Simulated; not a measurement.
Reaction (ligand exchange at a B–C bond): `BC(B)O[SiH3]` + `B[SiH2]O` → `BO[SiH2]B` + `BCO[SiH3]`

Program: an electronic-structure code. Geometries: PBE0-D4/def2-TZVP. ΔE: electronic, gas phase. CCSD(T)/CBS is the MP2 limit (def2-TZVPP, def2-QZVPP) plus CCSD(T) − MP2 in def2-TZVPP, frozen cores. Functionals use def2-TZVPP. B3LYP here is the variant with VWN-RPA as its local correlation; programs differ in this. One conformer a species, not always the lowest.

Problem. Is it downhill or uphill in electronic energy at CCSD(T)/CBS, and by how much? (An estimate is asked.)

Solution. The program gave: Downhill: ΔE = -124.9 kJ/mol.

Problem. What do these levels give: r2SCAN-D4, PBE0-D4, ωB97X-V, B2PLYP, PBE, B3LYP, HF/def2-TZVPP, CCSD(T)/def2-TZVPP, HF/def2-QZVPP, MP2/def2-QZVPP, HF/CBS(def2), MP2/CBS(def2)? (An estimate is asked.)

Solution. Computed: r2SCAN-D4 -120.5, PBE0-D4 -118.7, ωB97X-V -125.4, B2PLYP -131.8, PBE -117.3, B3LYP -132.9, HF/def2-TZVPP -147.7, CCSD(T)/def2-TZVPP -127.1, HF/def2-QZVPP -148.6, MP2/def2-QZVPP -125.5, HF/CBS(def2) -148.7, MP2/CBS(def2) -124.3 kJ/mol.

Largest T1 diagnostic among the species: 0.013.

The D4 term adds +3.9 kJ/mol with B3LYP and +2.1 kJ/mol with PBE0; it sums over pairs of atoms, weighted by their polarisabilities, and B3LYP, whose exchange is more repulsive, gets the larger term. In def2-TZVPP, CCSD(T) changes the Hartree–Fock value by +20.7 kJ/mol (the triples alone add +2.6 kJ/mol) and MP2 changes it by +21.3 kJ/mol. From PBE to PBE0 (25 % exact exchange), in def2-TZVPP and without D4, ΔE moves by −3.5 kJ/mol.

Wall times of runs on species here (8 to 13 atoms): PBE0-D4/def2-TZVPP single point (4 runs), 2 to 3 s each on 2 to 4 threads; wB97X-V/def2-TZVPP single point (4 runs), 5.5 to 9 s each on 2 to 4 threads; PBE0-D4/def2-TZVP relaxation (4 runs), 19 to 40 s each on 2 to 4 threads; PBE0-D4/def2-TZVP vibrational analysis (3 runs), 49 s to 2.2 min each on 2 threads. They ran on Arm Neoverse V2 or Intel Xeon Platinum 8488C. The hosts were shared, and the program was a development build.
